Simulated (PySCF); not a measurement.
PySCF job for CaF2, SMILES [F][Ca][F], B3LYP/def2-TZVPD. Geometry: PBE0-D3(BJ)/def2-TZVP. The isomer is the one that the SMILES or the coordinates give; other isomers of the formula were not compared.

```python
import numpy as np
from pyscf import gto, scf, dft, lo
from pyscf.data import radii
from pyscf.prop.polarizability import rks as pol

mol = gto.M(
    atom='''
    Ca    0.00000000    0.00000000    0.28789028
    F     0.00000000   -1.90039851   -0.31987809
    F     0.00000000    1.90039850   -0.31987809
    ''',
    basis='def2-TZVPD',
    charge=0,
    spin=0,
    symmetry=True,
    max_memory=1600,
    verbose=4,
)
mf = dft.RKS(mol, xc='b3lyp').density_fit(auxbasis='def2-universal-jkfit')
mf.grids.level = 3
mf.conv_tol = 1e-10
mf.max_cycle = 100
mf.kernel()
mf.analyze()

# [left out here: the lines that compute and print the populations, bond orders and multipoles]
```

Program output:

```
PySCF version 2.14.0

[INPUT] verbose = 4
[INPUT] num. atoms = 3
[INPUT] num. electrons = 38
[INPUT] charge = 0
[INPUT] spin (= nelec alpha-beta = 2S) = 0
[INPUT] symmetry True subgroup None
[INPUT] Mole.unit = angstrom
[INPUT] Symbol           X                Y                Z      unit          X                Y                Z       unit  Magmom
[INPUT]  1 Ca     0.000000000000   0.000000000000   0.287890280000 AA    0.000000000000   0.000000000000   0.544033783124 Bohr   0.0
[INPUT]  2 F      0.000000000000  -1.900398510000  -0.319878090000 AA    0.000000000000  -3.591232711432  -0.604481983349 Bohr   0.0
[INPUT]  3 F      0.000000000000   1.900398500000  -0.319878090000 AA    0.000000000000   3.591232692534  -0.604481983349 Bohr   0.0

nuclear repulsion = 106.757631788421
point group symmetry = C2v
symmetry origin: [ 0.00000000e+00 -4.47566699e-09 -9.94592666e-10]
symmetry axis x: [-1. -0. -0.]
symmetry axis y: [0.00000000e+00 1.00000000e+00 4.68054532e-10]
symmetry axis z: [ 0.00000000e+00 -4.68054532e-10  1.00000000e+00]
num. orbitals of irrep A1 = 44
num. orbitals of irrep A2 = 16
num. orbitals of irrep B1 = 21
num. orbitals of irrep B2 = 35
number of shells = 42
number of NR pGTOs = 183
number of NR cGTOs = 116
basis = def2-TZVPD
ecp = {}


[settings echo left out]
init E= -877.241736236373
HOMO (B2) = -0.529575683820931  LUMO (A1) = -0.131475045034129  gap/eV = 10.83287
cycle= 1 E= -877.323901080677  delta_E= -0.0822  |g|= 1.12  |ddm|= 1.96
HOMO (B2) = -0.100723079523739  LUMO (A1) = -0.0856024032958279  gap/eV = 0.41145
cycle= 2 E= -875.927101424898  delta_E=  1.4  |g|=  3.1  |ddm|= 1.75
HOMO (B2) = -0.317665562643187  LUMO (A1) = -0.0694262596268018  gap/eV = 6.75494
cycle= 3 E= -877.540321306947  delta_E= -1.61  |g|= 0.101  |ddm|= 1.31
HOMO (B2) = -0.319041352118009  LUMO (A1) = -0.0792053697799062  gap/eV = 6.52627
cycle= 4 E= -877.541831976314  delta_E= -0.00151  |g|= 0.0487  |ddm|= 0.122
[...]
Two-electron Energy =                  438.534464872898468
Two-electron Coulomb Energy =          495.799329227039550
DFT Exchange-Correlation Energy =      -57.264864354141096
HOMO-LUMO gap [eV] =                     6.638844925340212
Wave-function symmetry = A1
occupancy for each irrep:     A1   A2   B1   B2
                               9    1    3    6
**** MO energy ****
MO #1 (A1 #1), energy= -145.346806714725 occ= 2
MO #2 (B2 #1), energy= -24.56832277974 occ= 2
MO #3 (A1 #2), energy= -24.5683221924688 occ= 2
MO #4 (A1 #3), energy= -15.3879278558325 occ= 2
MO #5 (B1 #1), energy= -12.5213564733138 occ= 2
MO #6 (A1 #4), energy= -12.5210956368825 occ= 2
MO #7 (B2 #2), energy= -12.518231565384 occ= 2
MO #8 (A1 #5), energy= -1.77189967746921 occ= 2
MO #9 (B2 #3), energy= -1.10957686073198 occ= 2
MO #10 (A1 #6), energy= -1.07344851747448 occ= 2
MO #11 (B1 #2), energy= -1.05531108838627 occ= 2
MO #12 (A1 #7), energy= -1.03001576397983 occ= 2
MO #13 (B2 #4), energy= -0.976102853672838 occ= 2
MO #14 (A1 #8), energy= -0.354194364137718 occ= 2
MO #15 (B2 #5), energy= -0.337344925237815 occ= 2
MO #16 (A2 #1), energy= -0.336278360091153 occ= 2
MO #17 (A1 #9), energy= -0.328933852293544 occ= 2
MO #18 (B1 #3), energy= -0.328886261566856 occ= 2
MO #19 (B2 #6), energy= -0.319923180995024 occ= 2
MO #20 (A1 #10), energy= -0.0759501279333108 occ= 0
MO #21 (B1 #4), energy= -0.0126493023402752 occ= 0
MO #22 (A1 #11), energy= -0.00813698920950672 occ= 0
MO #23 (B2 #7), energy= 0.0138712731028789 occ= 0
MO #24 (B1 #5), energy= 0.0164898867827805 occ= 0
MO #25 (A1 #12), energy= 0.0220773026724442 occ= 0
MO #26 (A1 #13), energy= 0.0511264004547169 occ= 0
MO #27 (A2 #2), energy= 0.0554913226390769 occ= 0
MO #28 (B2 #8), energy= 0.0621525149592905 occ= 0
MO #29 (A1 #14), energy= 0.106957353502022 occ= 0
MO #30 (B1 #6), energy= 0.118644230324916 occ= 0
MO #31 (B2 #9), energy= 0.127606261062947 occ= 0
MO #32 (A2 #3), energy= 0.129746017693766 occ= 0
MO #33 (A1 #15), energy= 0.132889625571195 occ= 0
MO #34 (B2 #10), energy= 0.163457610027891 occ= 0
MO #35 (A1 #16), energy= 0.164686517918948 occ= 0
MO #36 (B1 #7), energy= 0.170156466395381 occ= 0
MO #37 (A1 #17), energy= 0.193839069732662 occ= 0
MO #38 (B2 #11), energy= 0.201099546185848 occ= 0
MO #39 (A1 #18), energy= 0.213380916275254 occ= 0
MO #40 (B1 #8), energy= 0.214293815462982 occ= 0
MO #41 (B2 #12), energy= 0.262446674817657 occ= 0
MO #42 (A2 #4), energy= 0.264130450883564 occ= 0
MO #43 (A1 #19), energy= 0.293087196498483 occ= 0
MO #44 (A1 #20), energy= 0.364505985276651 occ= 0
MO #45 (B2 #13), energy= 0.377001863577224 occ= 0
MO #46 (A2 #5), energy= 0.500278143415484 occ= 0
MO #47 (B2 #14), energy= 0.51782269523742 occ= 0
MO #48 (B1 #9), energy= 0.53685054169798 occ= 0
MO #49 (A1 #21), energy= 0.548693512684338 occ= 0
MO #50 (A1 #22), energy= 0.61874504701531 occ= 0
MO #51 (B1 #10), energy= 0.646563212586329 occ= 0
MO #52 (B2 #15), energy= 0.66223022444504 occ= 0
MO #53 (A2 #6), energy= 0.677157080602024 occ= 0
MO #54 (A1 #23), energy= 0.68279228960909 occ= 0
MO #55 (B2 #16), energy= 0.683322153517736 occ= 0
MO #56 (B1 #11), energy= 0.770648415169218 occ= 0
MO #57 (B2 #17), energy= 0.772461683431839 occ= 0
MO #58 (A2 #7), energy= 0.785992324476061 occ= 0
MO #59 (A1 #24), energy= 0.789897291719903 occ= 0
MO #60 (B2 #18), energy= 0.911256927896261 occ= 0
MO #61 (B1 #12), energy= 0.941127493420632 occ= 0
MO #62 (A1 #25), energy= 0.949451296455832 occ= 0
MO #63 (A1 #26), energy= 0.990600893876243 occ= 0
MO #64 (B2 #19), energy= 1.13464241693858 occ= 0
MO #65 (A1 #27), energy= 1.13779892521659 occ= 0
MO #66 (B1 #13), energy= 1.35258434794997 occ= 0
MO #67 (A1 #28), energy= 1.35586885103356 occ= 0
MO #68 (B2 #20), energy= 1.40921346613625 occ= 0
MO #69 (A2 #8), energy= 1.52252700086685 occ= 0
MO #70 (A1 #29), energy= 1.60051001140989 occ= 0
MO #71 (B2 #21), energy= 1.65189249093106 occ= 0
MO #72 (A1 #30), energy= 1.84057164104833 occ= 0
MO #73 (A2 #9), energy= 2.30053587423475 occ= 0
MO #74 (B2 #22), energy= 2.30877082002676 occ= 0
MO #75 (B1 #14), energy= 2.31649787205805 occ= 0
MO #76 (A1 #31), energy= 2.32171380021497 occ= 0
MO #77 (B2 #23), energy= 2.36349382793316 occ= 0
MO #78 (B1 #15), energy= 2.3681498842135 occ= 0
MO #79 (A2 #10), energy= 2.36911341253481 occ= 0
MO #80 (A1 #32), energy= 2.38477938186054 occ= 0
MO #81 (B2 #24), energy= 2.53340765585646 occ= 0
MO #82 (A1 #33), energy= 2.61041275651253 occ= 0
MO #83 (B2 #25), energy= 3.37307964601387 occ= 0
MO #84 (A2 #11), energy= 3.37586575578165 occ= 0
MO #85 (B1 #16), energy= 3.38435324466037 occ= 0
MO #86 (A1 #34), energy= 3.41295481712325 occ= 0
MO #87 (B2 #26), energy= 3.59036224990716 occ= 0
MO #88 (A1 #35), energy= 3.61685970426623 occ= 0
MO #89 (A1 #36), energy= 4.09682619647653 occ= 0
MO #90 (B2 #27), energy= 4.10423215351083 occ= 0
MO #91 (A2 #12), energy= 6.94783851153201 occ= 0
MO #92 (B1 #17), energy= 6.94785329797253 occ= 0
MO #93 (B2 #28), energy= 6.9480189458322 occ= 0
MO #94 (A1 #37), energy= 6.94939543018001 occ= 0
MO #95 (B1 #18), energy= 6.95233167248403 occ= 0
MO #96 (A2 #13), energy= 6.95698309022561 occ= 0
MO #97 (B1 #19), energy= 6.95699241536634 occ= 0
MO #98 (B2 #29), energy= 6.95740195028238 occ= 0
MO #99 (A1 #38), energy= 6.95740409127748 occ= 0
MO #100 (A1 #39), energy= 6.95941245701575 occ= 0
MO #101 (B2 #30), energy= 6.96192132320926 occ= 0
MO #102 (A2 #14), energy= 6.97317722922204 occ= 0
MO #103 (A1 #40), energy= 7.04103852400445 occ= 0
MO #104 (B2 #31), energy= 7.04698749310246 occ= 0
MO #105 (A2 #15), energy= 8.51977946031752 occ= 0
MO #106 (B2 #32), energy= 8.52475223924267 occ= 0
MO #107 (B1 #20), energy= 8.53065624594633 occ= 0
MO #108 (A1 #41), energy= 8.53308218227233 occ= 0
MO #109 (B2 #33), energy= 8.56505176948551 occ= 0
MO #110 (B1 #21), energy= 8.567721902032 occ= 0
MO #111 (A2 #16), energy= 8.56791875575044 occ= 0
MO #112 (A1 #42), energy= 8.57832543757485 occ= 0
MO #113 (B2 #34), energy= 8.63196372850012 occ= 0
MO #114 (A1 #43), energy= 8.65768771942649 occ= 0
MO #115 (A1 #44), energy= 56.9339031845437 occ= 0
MO #116 (B2 #35), energy= 56.9458654186032 occ= 0
 ** Mulliken pop on meta-lowdin orthogonal AOs  **
 ** Mulliken pop  **
pop of  0 Ca 1s           2.00000
pop of  0 Ca 2s           1.99982
pop of  0 Ca 3s           1.99941
pop of  0 Ca 4s           0.08379
pop of  0 Ca 5s           0.00114
pop of  0 Ca 6s           0.00046
pop of  0 Ca 2px          1.99996
pop of  0 Ca 2py          1.99996
pop of  0 Ca 2pz          1.99996
pop of  0 Ca 3px          1.99952
pop of  0 Ca 3py          1.99893
pop of  0 Ca 3pz          1.99922
pop of  0 Ca 4px          0.00368
pop of  0 Ca 4py          0.00156
pop of  0 Ca 4pz          0.00300
pop of  0 Ca 5px          0.00096
pop of  0 Ca 5py          0.00177
pop of  0 Ca 5pz          0.00091
pop of  0 Ca 6px          0.00019
pop of  0 Ca 6py          0.00010
pop of  0 Ca 6pz          0.00016
pop of  0 Ca 3dxy         0.02941
pop of  0 Ca 3dyz         0.04606
pop of  0 Ca 3dz^2        0.01545
pop of  0 Ca 3dxz         0.00369
pop of  0 Ca 3dx2-y2      0.04305
pop of  0 Ca 4dxy         0.01031
pop of  0 Ca 4dyz         0.00793
pop of  0 Ca 4dz^2        0.00272
pop of  0 Ca 4dxz         0.00110
pop of  0 Ca 4dx2-y2      0.00176
pop of  0 Ca 5dxy         0.00073
pop of  0 Ca 5dyz         0.00203
pop of  0 Ca 5dz^2        0.00056
pop of  0 Ca 5dxz         0.00015
pop of  0 Ca 5dx2-y2      0.00184
pop of  1 F 1s            1.99996
pop of  1 F 2s            1.96262
pop of  1 F 3s            0.00219
pop of  1 F 4s            0.00010
pop of  1 F 5s            0.00080
pop of  1 F 6s            0.00076
pop of  1 F 2px           1.95541
pop of  1 F 2py           1.93891
pop of  1 F 2pz           1.95906
pop of  1 F 3px           0.01391
pop of  1 F 3py           0.00616
pop of  1 F 3pz           0.01294
pop of  1 F 4px           0.00012
pop of  1 F 4py           0.00111
pop of  1 F 4pz           0.00019
pop of  1 F 5px           0.00093
pop of  1 F 5py           0.00154
pop of  1 F 5pz           0.00096
pop of  1 F 3dxy          0.00146
pop of  1 F 3dyz          0.00142
pop of  1 F 3dz^2         0.00065
pop of  1 F 3dxz          0.00019
pop of  1 F 3dx2-y2       0.00096
pop of  1 F 4dxy          0.00154
pop of  1 F 4dyz          0.00129
pop of  1 F 4dz^2         0.00061
pop of  1 F 4dxz          0.00023
pop of  1 F 4dx2-y2       0.00036
pop of  1 F 5dxy          0.00114
pop of  1 F 5dyz          0.00093
pop of  1 F 5dz^2         0.00051
pop of  1 F 5dxz          0.00021
pop of  1 F 5dx2-y2       0.00014
pop of  1 F 4f-3          0.00001
pop of  1 F 4f-2          0.00000
pop of  1 F 4f-1          0.00001
pop of  1 F 4f+0          0.00000
pop of  1 F 4f+1          0.00000
pop of  1 F 4f+2          0.00001
pop of  1 F 4f+3          0.00001
pop of  2 F 1s            1.99996
pop of  2 F 2s            1.96262
pop of  2 F 3s            0.00219
pop of  2 F 4s            0.00010
pop of  2 F 5s            0.00080
pop of  2 F 6s            0.00076
pop of  2 F 2px           1.95541
pop of  2 F 2py           1.93891
pop of  2 F 2pz           1.95906
pop of  2 F 3px           0.01391
pop of  2 F 3py           0.00616
pop of  2 F 3pz           0.01294
pop of  2 F 4px           0.00012
pop of  2 F 4py           0.00111
pop of  2 F 4pz           0.00019
pop of  2 F 5px           0.00093
pop of  2 F 5py           0.00154
pop of  2 F 5pz           0.00096
pop of  2 F 3dxy          0.00146
pop of  2 F 3dyz          0.00142
pop of  2 F 3dz^2         0.00065
pop of  2 F 3dxz          0.00019
pop of  2 F 3dx2-y2       0.00096
pop of  2 F 4dxy          0.00154
pop of  2 F 4dyz          0.00129
pop of  2 F 4dz^2         0.00061
pop of  2 F 4dxz          0.00023
pop of  2 F 4dx2-y2       0.00036
pop of  2 F 5dxy          0.00114
pop of  2 F 5dyz          0.00093
pop of  2 F 5dz^2         0.00051
pop of  2 F 5dxz          0.00021
pop of  2 F 5dx2-y2       0.00014
pop of  2 F 4f-3          0.00001
pop of  2 F 4f-2          0.00000
pop of  2 F 4f-1          0.00001
pop of  2 F 4f+0          0.00000
pop of  2 F 4f+1          0.00000
pop of  2 F 4f+2          0.00001
pop of  2 F 4f+3          0.00001
 [note: PySCF takes these on meta-Lowdin orbitals]
 ** Mulliken atomic charges  **
charge of    0Ca =      1.73869
charge of    1F =     -0.86935
charge of    2F =     -0.86935
Dipole moment(X, Y, Z, Debye):  0.00000,  0.00000,  4.22882
Mulliken charges [ 1.5787 -0.7893 -0.7893] spin [0. 0. 0.]
lowdin charges [ 1.54 -0.77 -0.77] spin [0. 0. 0.]
meta_lowdin charges [ 1.7387 -0.8693 -0.8693] spin [0. 0. 0.]
IAO charges [ 1.9132 -0.9566 -0.9566] spin [0. 0. 0.]
bond order Ca1-F2: Mayer 0.348, Wiberg (Lowdin) 1.176
bond order Ca1-F3: Mayer 0.348, Wiberg (Lowdin) 1.176
dipole / D [0.     0.     4.2288] traceless quadrupole (Buckingham) / D A [[ 12.3919   0.       0.    ]
 [  0.     -24.7963   0.    ]
 [  0.       0.      12.4044]]
ESP charges [ 1.4069 -0.7035 -0.7035]
Isotropic polarizability 23.1371188972
Polarizability anisotropy 10.8484839614
```

The calculation finished and met its thresholds.
